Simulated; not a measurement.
Trial structure: F5OSi2 (intended: SMILES F[Si](F)O[Si](F)(F)F), torsions set: F1-Si2-O4-Si5 = 180 deg, Si2-O4-Si5-F6 = -60 deg.

```xyz
8

F      2.2459    -1.1737     1.4978
Si     1.7403    -0.3724     0.2142
F      2.3052     1.0902     0.5030
O      0.1315    -0.3404     0.2304
Si    -1.2457     0.1030    -0.4333
F     -1.4039     1.6601    -0.5796
F     -2.4474    -0.4264     0.4326
F     -1.3258    -0.5403    -1.8651
```
Charge 0, spin multiplicity 2.

The numbers are results of PBE0/def2-TZVP, unrestricted, not measurements.

After 39 energy evaluations the energy has fallen by 5.73 kJ/mol and the intended bonds are there. The end point (C1): very flat minimum (lowest mode 6 cm⁻¹; its symmetry is not resolved). The set torsions now read -99, -106°.

Final geometry:
Bonds (Å): F1–Si2 1.583, Si2–F3 1.582, Si2–O4 1.621, O4–Si5 1.598, Si5–F6 1.566, Si5–F7 1.565, Si5–F8 1.568; angles (°): F1–Si2–F3 107.5, F1–Si2–O4 108.3, F3–Si2–O4 107.6, Si2–O4–Si5 157.2, O4–Si5–F6 110.2, O4–Si5–F7 110.0, O4–Si5–F8 110.7, F6–Si5–F7 108.7, F6–Si5–F8 108.4, F7–Si5–F8 108.7.

At the end point <S²> = 0.75. Bonds are judged by distance (1.2 times the sum of covalent radii, 1.32 for bridging hydrogen, 1.5 where pieces are held stiffly; atoms across a flat four-ring of two O, N, S or halogen bridges, and doubly bridged s-block atoms, are not joined).
